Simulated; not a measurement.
Reactions of H6N2Sn, SMILES `[NH2][SnH2][NH2]`.

Computed with an electronic-structure code on PBE0-D4/def2-TZVP structures; ΔE is electronic, products minus reactants. CCSD(T)/CBS is the MP2 limit (def2-TZVPP, def2-QZVPP) plus CCSD(T) − MP2 in def2-TZVPP, frozen cores. DFT in def2-TZVPP. def2 core potentials past Kr. For Br, Sn outer-core shells are correlated without core-valence functions, which leaves a few kJ/mol of doubt a bond. Scalar relativity is left out up to krypton. Each species was taken in one conformer, which may not be the lowest.

```json
{"reaction": "`[NH2][SnH2][NH2]` + `O[SiH2]C([SiH3])Cl` → `[NH2][SnH2][Cl]` + `NC([SiH3])[SiH2]O`", "CCSD(T)/CBS(def2) (kJ/mol)": "-73"}
{"reaction": "`[NH2][SnH2][NH2]` + `[Cl][Al]([Cl])[Br]` → `[NH2][SnH2][Br]` + `[NH2][Al]([Cl])[Cl]`", "CCSD(T)/CBS(def2) (kJ/mol)": "-52"}
{"reaction": "`[NH2][SnH2][NH2]` + `[AlH2][SiH2]S` → `[NH2][SnH3]` + `[NH2][AlH][SiH2]S`", "CCSD(T)/CBS(def2) (kJ/mol)": "?"}
{"reaction": "`[NH2][SnH2][NH2]` + `B[SiH2]B` → `[BH2][SnH2][NH2]` + `B[SiH2]N`", "CCSD(T)/CBS(def2) (kJ/mol)": "-41"}
```

**Question.** Fill in the missing values. (An estimate is asked.)

**Answer.** The program gave: `[NH2][SnH2][NH2]` + `[AlH2][SiH2]S` → `[NH2][SnH3]` + `[NH2][AlH][SiH2]S`: -98.5 kJ/mol.

Largest T1 diagnostic: 0.015, for `B[SiH2]B`.

Wall-clock times of runs on species here (4 to 14 atoms): PBE0-D4/def2-TZVPP single point (13 runs), 0.6 to 5 s each; PBE0-D4/def2-TZVP vibrational analysis (10 runs), 24 s to 2.7 min each. They ran on 2 to 4 threads of various AMD EPYC, Arm Neoverse and Intel Xeon processors (where recorded). Some hosts were shared, and the program was a development build.
